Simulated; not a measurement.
The oganesson ion Og+, 117 electrons, occupied as [Rn] 5f14 6d10 7s1 7p6 (not the ground configuration). All-electron calculation, scalar-relativistic Kohn-Sham, PBEsol, spin-unpolarised, spherical densities, finite nucleus; Fermi nuclear charge, rms radius 6.14 fm (estimated from 0.836 A^(1/3) + 0.57 fm). Program: a radial shooting solver on a logarithmic mesh with Libxc functionals.

Normalised radial functions P(r) = r R(r), r in bohr:

r,5d,7p
0.002029,0.0007,0.0089
0.002381,0.0011,0.0112
0.002772,0.0016,0.0139
0.003253,0.0024,0.0174
0.003787,0.0035,0.0214
0.004444,0.0052,0.0265
0.005173,0.0076,0.0323
0.006071,0.0113,0.0394
0.007067,0.0163,0.0472
0.008294,0.0241,0.0565
0.009655,0.0346,0.0660
0.01133,0.0503,0.0764
0.0133,0.0724,0.0864
0.01548,0.1012,0.0944
0.01816,0.1421,0.0998
0.02115,0.1930,0.1003
0.02482,0.2610,0.0936
0.02889,0.3398,0.0784
0.0339,0.4352,0.0518
0.03947,0.5318,0.0165
0.04632,0.6274,-0.0286
0.05392,0.6941,-0.0736
0.06327,0.7133,-0.1136
0.07366,0.6561,-0.1336
0.08644,0.4923,-0.1242
0.1006,0.2310,-0.0805
0.1181,-0.1331,-0.0024
0.1375,-0.5068,0.0849
0.1613,-0.8326,0.1593
0.1878,-0.9729,0.1812
0.2204,-0.8536,0.1308
0.2566,-0.4663,0.0185
0.3011,0.1566,-0.1266
0.3534,0.8366,-0.2333
0.4114,1.3535,-0.2419
0.4827,1.6173,-0.1317
0.562,1.5678,0.0541
0.6595,1.2766,0.2555
0.7678,0.9022,0.3690
0.901,0.5342,0.3475
1.049,0.2775,0.1885
1.231,0.1166,-0.0774
1.433,0.0425,-0.3516
1.682,0.0118,-0.5882
1.958,0.0028,-0.7184
2.297,0.0005,-0.7419
2.674,0.0001,-0.6714
3.138,0.0000,-0.5343
3.654,0.0000,-0.3828
4.288,0.0000,-0.2377
4.991,0.0000,-0.1336
5.858,0.0000,-0.0630
6.819,0.0000,-0.0262
8.002,0.0000,-0.0086

5d: eigenvalue -402.73 eV, 2 radial nodes at r = 0.112, 0.290 bohr, <r> = 0.535 bohr, 90 % of the charge inside 0.768 bohr. 7p: eigenvalue -15.626 eV, 5 radial nodes at r = 0.0420, 0.119, 0.262, 0.539, 1.18 bohr, <r> = 2.50 bohr, 90 % of the charge inside 3.62 bohr.

Cost: the calculation behind this took 0.21 s of wall time on one thread (processor not recorded).
